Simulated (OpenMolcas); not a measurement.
**Ag2+: ligand-field states by method**

Ag2+ with 6 ligands (hydrogen cyanide (N-bound)) in tetragonal octahedral coordination (D4h) at 2.32 Å, the axial distance 2.274 Å. Ligand basis ANO-RCC-VDZP.

```yaml
Program: OpenMolcas
Basis: ANO-RCC-VTZP [7s6p4d2f1g]
Scalar_Hamiltonian: DKH2, point nucleus
Active_space: 9 electrons in 5 orbitals (4d)
State_averaging: 2S+1 = 2 even, 5 roots
Spin-orbit_coupling: state interaction with AMFI integrals over the reference wave functions
```

I. CASSCF
II. SS-CASPT2, IPEA 0.25 Eh, imaginary shift 0.1 Eh (closed shells correlated: 4s 4p and the ligand valence shells)

Spin-free states (labels of D4, the rotations of D4h) in cm-1, each column counted from its own energy of the first state listed:

| State | Degeneracy | I | II |
| --- | --- | --- | --- |
| 2A1 | 1 | 0 | 0 |
| 2B1 | 1 | 1094 | 1290 |
| 2E | 2 | 10868 | 14010 |
| 2B2 | 1 | 10932 | 14070 |

From I to II, I's first state of the same spin (2B1) moves from 1094 to 1290 cm-1, by about +190 cm-1.

χT at 300 K: I 0.59, II 0.55 cm3 K/mol.

Over all roots computed the reference weight is 0.56 to 0.57 in II; a low but even weight reflects the number of correlated electrons. Ligand-to-metal charge-transfer states are missing. No π* orbital is active, which lowers the field, and the bond length is a model value, so 10Dq can be off either way by tens of per cent, and charge-transfer states below the high d-d states are missing. With metal d orbitals alone the field can be off either way by tens of per cent (holds for I). With one d shell and no ligand orbital active, 10Dq can be off by a tenth or more (holds for II). Free-ion shares, where given, are those of the reference states; single-state CASPT2 does not remix them (holds for II). No measured value stands beside these numbers; the geometry is a model, was not optimised and need not be the one that this ion takes.

Cost: of two timed runs behind this (inputs of 19 atoms), the shorter needed 45 s of wall time and the longer 90 s, on one thread of Arm Neoverse V2. Launch command: `OMP_NUM_THREADS=1 MOLCAS_MEM=2457 MOLCAS_PROJECT=a pymolcas a.inp > a.log`. The hosts were shared with other jobs.
